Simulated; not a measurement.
A short molecular-dynamics run on Ag(CO)(SMe) (C2H3AgOS).

```yaml
crystal:
  periodic: [false, false, false]
  atoms:
    - {symbol: Ag, position_ang: [0.627795, -0.247357, 1.302130]}
    - {symbol: C, position_ang: [0.396175, -1.437435, 2.923778]}
    - {symbol: O, position_ang: [0.253813, -2.108767, 3.819273]}
    - {symbol: S, position_ang: [0.966311, 1.145925, -0.504328]}
    - {symbol: C, position_ang: [-0.358921, 0.715334, -1.685073]}
    - {symbol: H, position_ang: [-1.360541, 0.897577, -1.270528]}
    - {symbol: H, position_ang: [-0.292906, -0.329212, -2.021055]}
    - {symbol: H, position_ang: [-0.231727, 1.363935, -2.564198]}
basis:
  gaussian: {orbitals: def2-SVP}
hamiltonian: {xc: {name: BLYP}}
md: {timestep: 1 fs, n_steps: 15, ensemble: nve, temperature: 1500, initial_velocities: maxwell_boltzmann, seed: 11}
scf: {omitted_lower_state_checks: [starts]}
```

```sh
$ dft run in.yaml --threads 4 --pin off --events-out ev --progress --plain --max-ram 3916MiB
```

```
step  time (fs)  potential energy (eV)  kinetic (eV)  T (K)  conserved (eV)
   0        0.0            -18996.1289        1.1633   1500     -18994.9656
   1        1.0            -18996.0144        1.0565   1362     -18994.9579
   2        2.0            -18995.8673        0.9217   1188     -18994.9456
   3        3.0            -18995.8569        0.9071   1170     -18994.9498
   4        4.0            -18995.9296        0.9684   1249     -18994.9612
   5        5.0            -18995.9223        0.9606   1239     -18994.9617
   6        6.0            -18995.8127        0.8573   1105     -18994.9554
   7        7.0            -18995.6893        0.7394    953     -18994.9499
   8        8.0            -18995.6374        0.6893    889     -18994.9481
   9        9.0            -18995.6862        0.7358    949     -18994.9504
  10       10.0            -18995.7988        0.8427   1087     -18994.9561
  11       11.0            -18995.8876        0.9260   1194     -18994.9616
  12       12.0            -18995.8757        0.9159   1181     -18994.9599
  13       13.0            -18995.7929        0.8417   1085     -18994.9512
  14       14.0            -18995.7548        0.8039   1037     -18994.9510
  15       15.0            -18995.7640        0.8045   1037     -18994.9595
```

Velocities are drawn at the set temperature; a run this short doesn't reach equilibrium.

In the def2 sets Ag takes a core potential; there is no spin–orbit coupling.

Frames (Å, forces in eV/Å):

```xyz
8
time=0.0 fs
Ag    0.628   -0.247    1.302   -0.009   -0.119    0.182
C     0.396   -1.437    2.924    0.300    1.346   -1.775
O     0.254   -2.109    3.819   -0.307   -1.408    1.866
S     0.966    1.146   -0.504    0.485    0.306    0.190
C    -0.359    0.715   -1.685   -0.253   -0.072   -0.242
H    -1.361    0.898   -1.271   -0.240    0.034    0.084
H    -0.293   -0.329   -2.021    0.000   -0.243   -0.085
H    -0.232    1.364   -2.564    0.025    0.156   -0.220
8
time=1.0 fs
Ag    0.627   -0.246    1.305   -0.030   -0.148    0.102
C     0.387   -1.456    2.918    0.415    1.977   -2.607
O     0.261   -2.105    3.823   -0.403   -1.981    2.690
S     0.971    1.147   -0.510    0.390    0.228    0.139
C    -0.358    0.714   -1.695    0.187    1.200    0.356
H    -1.337    0.846   -1.283   -1.162    0.350    0.671
H    -0.325   -0.286   -2.017    0.399   -1.907   -0.794
H    -0.287    1.397   -2.541    0.202    0.280   -0.557
8
time=2.0 fs
Ag    0.626   -0.245    1.307   -0.046   -0.167    0.016
C     0.379   -1.474    2.911    0.431    2.180   -2.894
O     0.268   -2.102    3.828   -0.403   -2.137    2.982
S     0.976    1.148   -0.515    0.289    0.150    0.080
C    -0.357    0.715   -1.705    0.404    2.246    0.724
H    -1.325    0.797   -1.289   -1.672    0.538    1.078
H    -0.353   -0.262   -2.021    0.687   -3.028   -1.358
H    -0.341    1.432   -2.523    0.309    0.217   -0.627
8
time=3.0 fs
Ag    0.624   -0.244    1.310   -0.059   -0.177   -0.075
C     0.370   -1.489    2.901    0.369    1.933   -2.527
O     0.275   -2.101    3.836   -0.328   -1.854    2.631
S     0.982    1.149   -0.521    0.196    0.083    0.019
C    -0.355    0.716   -1.714    0.003    2.089    0.730
H    -1.329    0.754   -1.285   -1.417    0.590    1.096
H    -0.375   -0.266   -2.038    0.851   -2.628   -1.417
H    -0.391    1.470   -2.511    0.384   -0.037   -0.456
8
time=4.0 fs
Ag    0.623   -0.243    1.313   -0.068   -0.181   -0.170
C     0.362   -1.503    2.889    0.270    1.350   -1.593
O     0.282   -2.101    3.844   -0.218   -1.243    1.722
S     0.987    1.150   -0.526    0.115    0.032   -0.045
C    -0.353    0.720   -1.723   -0.932    0.900    0.514
H    -1.347    0.716   -1.271   -0.567    0.579    0.757
H    -0.388   -0.295   -2.068    0.940   -1.049   -1.016
H    -0.438    1.508   -2.503    0.460   -0.388   -0.170
8
time=5.0 fs
Ag    0.622   -0.242    1.316   -0.074   -0.180   -0.265
C     0.355   -1.516    2.876    0.177    0.615   -0.328
O     0.288   -2.101    3.854   -0.116   -0.487    0.487
S     0.992    1.151   -0.532    0.038   -0.008   -0.111
C    -0.353    0.724   -1.731   -1.913   -0.373    0.325
H    -1.370    0.684   -1.249    0.386    0.564    0.277
H    -0.393   -0.335   -2.108    0.958    0.590   -0.488
H    -0.481    1.541   -2.497    0.544   -0.721    0.103
8
time=6.0 fs
Ag    0.621   -0.241    1.318   -0.079   -0.177   -0.359
C     0.347   -1.528    2.862    0.117   -0.095    0.997
O     0.295   -2.102    3.864   -0.049    0.240   -0.807
S     0.998    1.152   -0.537   -0.036   -0.042   -0.176
C    -0.353    0.728   -1.739   -2.579   -1.242    0.265
H    -1.389    0.657   -1.225    1.103    0.550   -0.161
H    -0.388   -0.369   -2.153    0.903    1.712   -0.043
H    -0.518    1.568   -2.490    0.620   -0.946    0.283
8
time=7.0 fs
Ag    0.620   -0.240    1.321   -0.081   -0.175   -0.445
C     0.340   -1.541    2.849    0.098   -0.661    2.167
O     0.301   -2.102    3.874   -0.024    0.826   -1.951
S     1.003    1.153   -0.543   -0.107   -0.075   -0.229
C    -0.356    0.731   -1.747   -2.835   -1.723    0.323
H    -1.398    0.635   -1.202    1.489    0.524   -0.475
H    -0.375   -0.386   -2.198    0.793    2.299    0.275
H    -0.550    1.586   -2.481    0.667   -1.014    0.335
8
time=8.0 fs
Ag    0.619   -0.239    1.323   -0.084   -0.177   -0.521
C     0.332   -1.554    2.839    0.117   -1.030    3.050
O     0.308   -2.103    3.882   -0.035    1.218   -2.819
S     1.008    1.154   -0.548   -0.171   -0.105   -0.263
C    -0.361    0.733   -1.754   -2.708   -1.940    0.461
H    -1.392    0.619   -1.183    1.557    0.469   -0.642
H    -0.354   -0.382   -2.240    0.655    2.466    0.478
H    -0.575    1.594   -2.468    0.668   -0.901    0.257
8
time=9.0 fs
Ag    0.618   -0.238    1.326   -0.086   -0.184   -0.583
C     0.325   -1.568    2.830    0.160   -1.189    3.586
O     0.314   -2.102    3.889   -0.071    1.408   -3.352
S     1.013    1.155   -0.554   -0.223   -0.133   -0.277
C    -0.368    0.733   -1.762   -2.222   -1.937    0.644
H    -1.372    0.607   -1.171    1.320    0.371   -0.643
H    -0.327   -0.354   -2.278    0.508    2.270    0.559
H    -0.593    1.593   -2.452    0.613   -0.606    0.065
8
time=10.0 fs
Ag    0.616   -0.237    1.328   -0.090   -0.198   -0.630
C     0.318   -1.582    2.824    0.216   -1.151    3.752
O     0.320   -2.100    3.894   -0.117    1.409   -3.528
S     1.019    1.156   -0.560   -0.265   -0.159   -0.270
C    -0.377    0.732   -1.768   -1.389   -1.632    0.840
H    -1.339    0.598   -1.165    0.761    0.210   -0.441
H    -0.295   -0.304   -2.311    0.380    1.684    0.472
H    -0.606    1.586   -2.436    0.503   -0.163   -0.195
8
time=11.0 fs
Ag    0.615   -0.236    1.331   -0.094   -0.216   -0.663
C     0.311   -1.598    2.822    0.270   -0.935    3.541
O     0.326   -2.098    3.896   -0.160    1.237   -3.339
S     1.024    1.157   -0.565   -0.298   -0.181   -0.247
C    -0.388    0.729   -1.774   -0.281   -0.873    1.020
H    -1.298    0.592   -1.163   -0.114   -0.028   -0.013
H    -0.259   -0.238   -2.339    0.320    0.662    0.142
H    -0.614    1.578   -2.422    0.356    0.334   -0.441
8
time=12.0 fs
Ag    0.614   -0.235    1.333   -0.097   -0.238   -0.684
C     0.304   -1.615    2.822    0.309   -0.560    2.954
O     0.333   -2.095    3.897   -0.187    0.911   -2.781
S     1.029    1.158   -0.571   -0.326   -0.196   -0.211
C    -0.398    0.725   -1.779    0.858    0.336    1.164
H    -1.259    0.585   -1.162   -1.135   -0.328    0.556
H    -0.220   -0.165   -2.366    0.374   -0.660   -0.437
H    -0.618    1.574   -2.413    0.204    0.735   -0.562
8
time=13.0 fs
Ag    0.613   -0.234    1.335   -0.099   -0.258   -0.696
C     0.297   -1.631    2.825    0.320   -0.056    2.003
O     0.339   -2.091    3.896   -0.186    0.452   -1.862
S     1.034    1.159   -0.577   -0.350   -0.203   -0.162
C    -0.408    0.722   -1.784    1.632    1.527    1.221
H    -1.231    0.575   -1.155   -1.874   -0.613    0.961
H    -0.178   -0.099   -2.397    0.484   -1.745   -0.987
H    -0.621    1.576   -2.408    0.074    0.897   -0.477
8
time=14.0 fs
Ag    0.612   -0.233    1.338   -0.098   -0.274   -0.703
C     0.291   -1.648    2.829    0.292    0.538    0.742
O     0.345   -2.088    3.893   -0.148   -0.102   -0.632
S     1.038    1.160   -0.583   -0.377   -0.205   -0.101
C    -0.416    0.720   -1.787    1.837    1.984    1.059
H    -1.220    0.559   -1.138   -1.892   -0.764    0.829
H    -0.131   -0.050   -2.437    0.408   -1.951   -0.991
H    -0.623    1.587   -2.408   -0.022    0.773   -0.203
8
time=15.0 fs
Ag    0.611   -0.232    1.340   -0.092   -0.282   -0.709
C     0.285   -1.665    2.834    0.222    1.153   -0.697
O     0.351   -2.084    3.891   -0.070   -0.684    0.780
S     1.043    1.160   -0.589   -0.415   -0.208   -0.030
C    -0.423    0.720   -1.789    1.681    1.624    0.660
H    -1.228    0.536   -1.114   -1.224   -0.718    0.144
H    -0.080   -0.019   -2.487   -0.012   -1.325   -0.309
H    -0.625    1.605   -2.410   -0.089    0.439    0.162
```

Hardware: 4 threads of Arm Neoverse V2 on a shared host. Wall time 17 s.
